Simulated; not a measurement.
Reactions of `[SiH3][GeH]([Cl])[BH]Cl`.

Computed with an electronic-structure code on PBE0-D4/def2-TZVP structures; ΔE is electronic, products minus reactants. CCSD(T)/CBS adds triple-zeta CCSD(T) − MP2 to the extrapolated MP2 energy (def2 sets, frozen cores). This one scheme is used for every species. DFT in def2-TZVPP. B3LYP here is the variant with VWN-RPA as its local correlation; programs differ in this. Elements past krypton have def2 core potentials. For Ga, Ge, Sb outer-core shells are correlated without core-valence functions, which leaves a few kJ/mol of doubt a bond. Scalar relativity is left out up to krypton. One conformer a species, not always the lowest.

| reaction | CCSD/CBS(def2) (kcal/mol) | B3LYP-D4 (kcal/mol) | B2PLYP (kcal/mol) | r2SCAN-D4 (kcal/mol) | CCSD(T)/CBS(def2) (kcal/mol) |
| --- | --- | --- | --- | --- | --- |
| `[SiH3][GeH]([Cl])[BH]Cl` → `[SiH3]BCl` + `[Cl][GeH]` | 34.7 | 31.1 | 32.0 | 37.9 | 35.8 |
| `[SiH3][GeH]([Cl])[BH]Cl` + `[GaH3]` → `[SiH3][GeH2][Cl]` + `Cl[BH][GaH2]` | 1.9 | 2.8 | 2.2 | 2.8 | 2.4 |
| `[SiH3][GeH]([Cl])[BH]Cl` + H₂ → `[SiH3][GeH2][Cl]` + `BCl` | -5.9 | -4.9 | -6.8 | -3.8 | -4.3 |
| `[SiH3][GeH]([Cl])[BH]Cl` + H₂O → `OBCl` + `[SiH3][GeH2][Cl]` | -34.4 | -36.0 | -37.4 | -36.4 | -33.7 |
| `[SiH3][GeH]([Cl])[BH]Cl` → `[SiH3][GeH2][B](Cl)Cl` | -4.3 | -4.0 | -4.5 | -5.9 | -5.0 |
| `[SiH3][GeH]([Cl])[BH]Cl` + `CC` → `C[CH2][GeH]([SiH3])[Cl]` + `BCl` | 1.3 | 2.2 | 1.9 | 3.0 | 1.4 |
| `[SiH3][GeH]([Cl])[BH]Cl` + `OCS` → `SCOBCl` + `[SiH3][GeH2][Cl]` | -35.7 | -37.1 | -38.0 | -36.8 | -35.3 |
| `[SiH3][GeH]([Cl])[BH]Cl` + `[SbH3]` → `Cl[BH][SbH2]` + `[SiH3][GeH2][Cl]` | -2.4 | -1.0 | -2.2 | -1.5 | -2.3 |
| `[SiH3][GeH]([Cl])[BH]Cl` → `ClB(Cl)[SiH2][GeH3]` | -1.9 | -2.6 | -2.5 | -4.6 | -2.7 |
| `[SiH3][GeH]([Cl])[BH]Cl` + `CCNC` → `CNBCl` + `C[CH2][GeH]([SiH3])[Cl]` | -48.6 | -48.7 | -49.1 | -48.6 | -48.6 |

Largest T1 diagnostic: 0.015, for `Cl[BH][SbH2]`.

Wall-clock times of runs on species here (2 to 14 atoms): PBE0-D4/def2-TZVPP single point (20 runs), 0.05 to 14 s each on 2 to 4 threads, plus one NVIDIA H100 GPU for 3 of the runs; PBE0-D4/def2-TZVP vibrational analysis (15 runs), 0.15 s to 3.4 min each on 2 to 4 threads. They ran on various AMD EPYC, Arm Neoverse and Intel Xeon processors (where recorded). Some hosts and some GPUs were shared, so the times are rough. The program was a development build.
